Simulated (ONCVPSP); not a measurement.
**Pseudopotential generation for Hf (Z = 72): ONCV, PBE, fully relativistic.**

ONCVPSP 4.0.1 was run on this input:

```
# ATOM AND REFERENCE CONFIGURATION
# atsym  z   nc   nv     iexc    psfile
  Hf 72.00   12    2        4      upf
#
#   n    l    f
    1    0    2.00
    2    0    2.00
    2    1    6.00
    3    0    2.00
    3    1    6.00
    3    2   10.00
    4    0    2.00
    4    1    6.00
    4    2   10.00
    4    3   14.00
    5    0    2.00
    5    1    6.00
    5    2    2.00
    6    0    2.00
#
# PSEUDOPOTENTIAL AND OPTIMIZATION
# lmax
    2
#
#   l,   rc,      ep,       ncon, nbas, qcut
    0    2.45    0.00    4    8    2.80
    1    2.10    0.14    4    7    4.50
    2    2.10    0.00    4    8    5.40
#
# LOCAL POTENTIAL
# lloc, lpopt,  rc(5),   dvloc0
    1    5    2.10    0.00
#
# VANDERBILT-KLEINMAN-BYLANDER PROJECTORs
# l, nproj, debl
    0    2    1.90
    1    0    1.90
    2    2    0.70
#
# MODEL CORE CHARGE
# icmod, fcfact, rcfact
    2    0.55    1.05
#
# LOG DERIVATIVE ANALYSIS
# epsh1, epsh2, depsh
   -2.00    5.00    0.02
#
# OUTPUT GRID
# rlmax, drl
    6.00    0.01
#
# TEST CONFIGURATIONS
# ncnf
    4
# nvcnf
#   n    l    f
    2
    5    2    2.00
    6    0    1.00
#
    2
    5    2    2.00
    6    0    0.00
#
    2
    5    2    1.00
    6    0    0.00
#
    3
    5    2    2.00
    6    0    0.00
    6    1    1.00
#
```

Command:

```bash
oncvpspr.x < Hf.dat > Hf.out
```

Resulting log (shortened: citation, most of the input echo, consistency checks and plot data are left out):

```
ONCVPSP  (Optimized Norm-Conservinng Vanderbilt PSeudopotential)
relativistic version 4.0.1

#   n    l    f        energy (Ha)
    1    0    2.00    -2.3961014D+03
    2    0    2.00    -4.0950707D+02
    2    1    6.00    -3.4726729D+02    -3.9107090D+02
    3    0    2.00    -9.3301918D+01
    3    1    6.00    -7.5749869D+01    -8.5137295D+01
    3    2   10.00    -5.9900848D+01    -6.1947932D+01
    4    0    2.00    -1.8796545D+01
    4    1    6.00    -1.3304769D+01    -1.5452735D+01
    4    2   10.00    -7.4208229D+00    -7.8141251D+00
    4    3   14.00    -5.8842659D-01    -6.5250635D-01
    5    0    2.00    -2.4571736D+00
    5    1    6.00    -1.2266093D+00    -1.5120696D+00
    5    2    2.00    -9.2551823D-02    -1.0902839D-01
    6    0    2.00    -1.8781596D-01

Reference configufation results
  iterations    35
  all-electron total energy (Ha)   -1.50976847D+04

Begin loop to  construct optimized pseudo wave functions
and semi-local pseudopoentials for all angular momenta

   Wellstate for l =  0  n =  8 kap= -1
     eigenvalue =   1.7122
     asymptotic potential =   2.2122
     half-point radius =  4.8622

Calculating optimized projector #   1

 for l=   0

    Fraction of norm inside rc  0.205004
    Optimizing pswf for qcut=   2.79 a_B^-1,  ecut=   3.90 Ha
    Residual kinetic energy error=  1.82D-04 Ha
 ERROR pspot:  first pseudo wave function has node,          program will stop
 ERROR pspot: try changing psp parameters for this l
```

The run stopped because the optimised pseudo-wave of the first projector has a node, so the radial equation cannot be inverted for a potential.

The run took about 0.49 s on one core of a shared server CPU.
